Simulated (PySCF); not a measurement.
Z-matrix (Å, degrees):
```
Ti
O 1 1.7952
C 2 1.4047 1 140.94
H 3 1.1081 2 110.27 1 -121.78
H 3 1.1081 4 108.72 2 -121.69
H 3 1.1082 4 107.98 5 -117.73
N 1 1.9027 2 109.48 3 116.29
H 7 1.0242 1 125.07 2 1.35
H 7 1.0246 8 108.85 1 -173.68
N 1 1.9028 2 109.50 3 -115.36
H 10 1.0244 1 124.66 2 2.61
H 10 1.0246 11 108.76 1 171.94
N 1 1.9050 2 109.51 3 0.42
H 13 1.0234 1 125.34 2 -93.77
H 13 1.0236 14 109.57 1 176.36
```
Charge 0, spin multiplicity 1.

Question: Predict the charge on the central atom (meta-Löwdin), LUMO and charge on the central atom (Mulliken) from TPSSh-D3(BJ)/def2-TZVP // TPSS-D3(BJ)/def2-SVP run with PySCF 2.14.0.

Answer: 
```json
{
  "charge on the central atom (meta-Löwdin)": "1.26 e",
  "LUMO": "-1.25 eV",
  "charge on the central atom (Mulliken)": "1.55 e"
}
```
